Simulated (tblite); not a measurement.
C₅H₁₄P₂Si.
SMILES with atom numbers: `[CH3:1][P:2]1[CH2:3][CH2:4][P:5]([SiH3:6])[CH2:7][CH2:8]1` (hydrogens: H9, H10, H11 on C1; H12, H13 on C3; H14, H15 on C4; H16, H17, H18 on Si6; H19, H20 on C7; H21, H22 on C8)

Cartesian coordinates in Å at the GFN2-xTB level; atoms count from 1:
```xyz
22
C5H14P2Si angstrom
C      2.6177    0.2084    1.1106
P      1.7111    0.3496   -0.4946
C      0.7605   -1.2465   -0.4036
C     -0.3486   -1.2894   -1.4464
P     -1.7318   -0.0563   -1.2733
Si    -2.5390   -0.4904    0.7652
C     -0.7802    1.5122   -0.9720
C      0.3232    1.4484    0.0758
H      1.9539   -0.0807    1.9246
H      3.0773    1.1683    1.3399
H      3.4066   -0.5343    1.0048
H      1.4672   -2.0598   -0.6027
H      0.3623   -1.3832    0.6061
H      0.0821   -1.1334   -2.4420
H     -0.8279   -2.2748   -1.4510
H     -3.2085    0.7317    1.2131
H     -1.6286   -0.8997    1.8457
H     -3.4952   -1.5782    0.5720
H     -0.3552    1.8162   -1.9354
H     -1.5285    2.2634   -0.6949
H      0.7374    2.4524    0.2205
H     -0.0662    1.0955    1.0364
```

Computed with GFN2-xTB (tblite): harmonic, unscaled wavenumbers at the GFN2-xTB geometry, gas phase. The method is semi-empirical: single wavenumbers can be off by several per cent or more. Modes of hydrogen on silicon can be 10 to 20 % off. One conformer, not necessarily the lowest.

Harmonic wavenumbers (cm⁻¹): 33.4, 71.2, 139.8, 160.5, 167.3, 198.5, 221.3, 229.2, 274.7, 327.2, 342.0, 429.0, 456.1, 498.2, 537.0, 640.2, 672.2, 680.4, 683.2, 737.4, 753.8, 773.8, 785.9, 820.2, 836.1, 837.5, 857.4, 876.3, 926.1, 1047.7, 1048.9, 1068.0, 1096.2, 1132.5, 1161.7, 1251.0, 1260.2, 1269.3, 1275.6, 1320.6, 1429.9, 1437.8, 1441.0, 1445.3, 1447.6, 1455.9, 2183.2, 2252.7, 2279.5, 2910.2, 2913.3, 2916.2, 2919.7, 2924.7, 2931.4, 2932.9, 2936.4, 2984.2, 3009.8, 3013.5.

A = 1903, B = 780.4, C = 772.2 MHz; mass 164.034 u (most abundant isotopes); point group C1, symmetry number 1.

Problem. What is the zero-point energy?

Solution. Half the sum of the wavenumbers: 37831 cm⁻¹ = 452.57 kJ/mol.

Problem. Entropy at 500 K, 1 bar (ideal gas, RRHO, classical rotation)?

Solution. Translation 183.21, rotation 132.04, vibration 249.35: S = 564.6 J/(mol K).

Problem. And Cp and H(500 K) − H(0)?

Solution. Cp = 283.45 J/(mol K), of which vibrations give 250.20 (their classical limit is 60 R = 498.9); H(500 K) − H(0) = 81.76 kJ/mol without the zero-point energy, 65.13 from vibrations.

Problem. Which modes carry the vibrational entropy at 500 K?

Solution. 33.4 cm⁻¹: 27.79; 71.2 cm⁻¹: 21.51; 139.8 cm⁻¹: 15.94; 160.5 cm⁻¹: 14.81; 167.3 cm⁻¹: 14.47; 198.5 cm⁻¹: 13.08 J/(mol K); the other 54 give 141.74 together.

Problem. Blend soft modes into free rotors: weight 1/[1 + (100 cm⁻¹/ν̃)⁴] for the oscillator and the rest for a rotor with moment μB/(μ + B), μ = h/(8π²ν), B = 10⁻⁴⁴ kg m². What vibrational entropy results?

Solution. 234.03 J/(mol K) in place of 249.35, which changes −T·S at 500 K by +7.66 kJ/mol.

Problem. What must be added to the electronic energy to get the Gibbs energy at 500 K and 1 bar?

Solution. ZPE + [H(500 K) − H(0)] − T·S = 452.57 + 81.76 − 282.30 = 252.03 kJ/mol.

Problem. How do the functions run with temperature in this model?

Solution. 
| T (K) | S (J/(mol K)) | Cp (J/(mol K)) | H − H(0) (kJ/mol) | G − H(0) (kJ/mol) | ln q(vib) |
| --- | --- | --- | --- | --- | --- |
| 100 | 300.9 | 85.3 | 5.64 | -24.45 | 1.93 |
| 200 | 376.6 | 138.9 | 16.86 | -58.46 | 4.90 |
| 300 | 443.3 | 193.5 | 33.50 | -99.49 | 8.01 |
| 800 | 717.8 | 367.5 | 180.52 | -393.70 | 23.39 |
| 1000 | 803.9 | 404.1 | 257.87 | -546.06 | 28.99 |

q(vib) and H(0) count from the zero-point level.

Hindered rotation and anharmonicity are outside this model. Other conformers, if any are populated, would add a mixing term that is left out. The structure is chiral; the term R ln 2 for an equal mix with its mirror image is left out.
